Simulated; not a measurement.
`BOC1CO1` and `IC1CO1` differ in one atom or group.

PBE0-D4/def2-TZVP geometries, multiplicity 1. Each molecule was computed in one conformer, which needn't be the lowest.

Elements past krypton have def2 core potentials.

```csv
property,`BOC1CO1`
size of the dipole moment (ωB97M-V/def2-TZVPP) / D,2.21
LUMO energy (B3LYP/def2-TZVPP) / eV,-0.99
"ideal-gas entropy at 298 K and 1 bar (rigid rotor, harmonic PBE0-D4/def2-TZVP) / J/(mol·K)",302
HOMO energy (ωB97M-V/def2-TZVPP) / eV,-10.92
HOMO–LUMO gap (PBE0/def2-TZVPP) / eV,7.77
HOMO–LUMO gap (PBE/def2-TZVPP) / eV,5.14
```

Give the same properties after the change, and the shifts. (Best estimate.)

The program gave:
```json
{"property": "size of the dipole moment (ωB97M-V/def2-TZVPP) / D", "`IC1CO1`": "2.03", "shift": "-0.18"}
{"property": "LUMO energy (B3LYP/def2-TZVPP) / eV", "`IC1CO1`": "-1.18", "shift": "-0.19"}
{"property": "ideal-gas entropy at 298 K and 1 bar (rigid rotor, harmonic PBE0-D4/def2-TZVP) / J/(mol·K)", "`IC1CO1`": "299", "shift": "-3"}
{"property": "HOMO energy (ωB97M-V/def2-TZVPP) / eV", "`IC1CO1`": "-9.60", "shift": "1.32"}
{"property": "HOMO–LUMO gap (PBE0/def2-TZVPP) / eV", "`IC1CO1`": "6.51", "shift": "-1.26"}
{"property": "HOMO–LUMO gap (PBE/def2-TZVPP) / eV", "`IC1CO1`": "4.44", "shift": "-0.70"}
```

With PBE0 the HOMO rises by 1.07 eV and the LUMO falls by 0.19 eV, so the gap narrows by about 1.26 eV. PBE moves the HOMO by 0.62 eV and ωB97M-V by 1.32 eV. The zero-point energy changes by -70.3 kJ/mol with -9 modes. Dipoles are sizes alone; their direction can turn.

B3LYP here is the variant with VWN-RPA as its local correlation; programs differ in this.

Spin–orbit coupling is left out; it splits and shifts lone-pair levels of the heavy atoms by tenths of an eV.

Positive LUMOs are unbound, so they and the gaps depend on the basis.

Wall times of runs on species here (7 to 10 atoms): PBE0-D4/def2-TZVPP single point (2 runs), 3.4 s each; B97M-V/def2-TZVPP single point (2 runs), 12 to 13 s each; wB97M-V/def2-TZVPP single point (2 runs), 14 s each; PBE0-D4/def2-TZVP relaxation (2 runs), 31 to 41 s each; PBE0-D4/def2-TZVP vibrational analysis (2 runs), 2 to 2.9 min each. They ran on 2 threads of Arm Neoverse V1 or Arm Neoverse V2. The hosts were shared with other jobs. The program was a development build.
